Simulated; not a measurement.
Ligand exchange: HCl + Cd(CH3)(NH2) → NH3 + Cd(CH3)Cl

Species: HCl (hydrogen chloride), singlet; Cd(CH3)(NH2), singlet; NH3 (ammonia) `N`, singlet; Cd(CH3)Cl, singlet. The partners trade Cl for NH2: H–Cl and Cd–NH2 bonds give way to H–NH2 and Cd–Cl.

Shapes, held fixed at every level: PBE0-D4/def2-TZVP. Programs: an electronic-structure code. Electronic energies: no zero-point or thermal term.

Task: Estimate ΔE of this reaction.

Result: The highest level, CCSD(T)/def2-TZVPP, gives ΔE = -138.2 kJ/mol; the levels span -158.9 to -136.2. The column of differences is taken from that level and isn't an error. No measured value is set beside it here. For atoms past krypton def2 sets carry core potentials with scalar relativity. Outer-core shells of Cd are correlated in most correlated rows, in sets that cover them unevenly. Core time is wall time times threads, on shared x86 and Arm servers, and rough.

```csv
level,kind,ΔE (kJ/mol),less CCSD(T)/def2-TZVPP,core time (sum over the molecules)
PBE-D4/def2-TZVPP,GGA,-138.2,0.0,7.5 s
BHLYP-D4/def2-TZVPP,global hybrid,-158.9,-20.7,7.8 s
PBE0-D4/def2-TZVPP,global hybrid,-148.6,-10.4,7.6 s
wB97X-V/def2-TZVPP,range-separated hybrid,-147.9,-9.7,21 s
MP2/def2-TZVPP,perturbation theory,-136.2,+2.0,–
CCSD(T)/def2-SVP,coupled cluster or CI,-143.3,-5.1,15 s
CCSD/def2-TZVPP,coupled cluster or CI,-142.8,-4.6,–
CCSD(T)/def2-TZVPP,coupled cluster or CI,-138.2,0.0,3.4 min
```

Run times: 27 timed runs behind this (inputs of 2 to 8 atoms) took 0.1 to 38 s of wall time each (median 1.1 s), on 2 to 4 threads of AMD EPYC 7R13 (where recorded). Among them: PBE0-D4/def2-TZVPP single point (4 runs), 0.2 to 1.1 s each; CCSD(T)/def2-TZVPP single point (4 runs), 0.25 to 38 s each. Each time covers all that its run computed. Some hosts were shared with other jobs. The program was a development build.
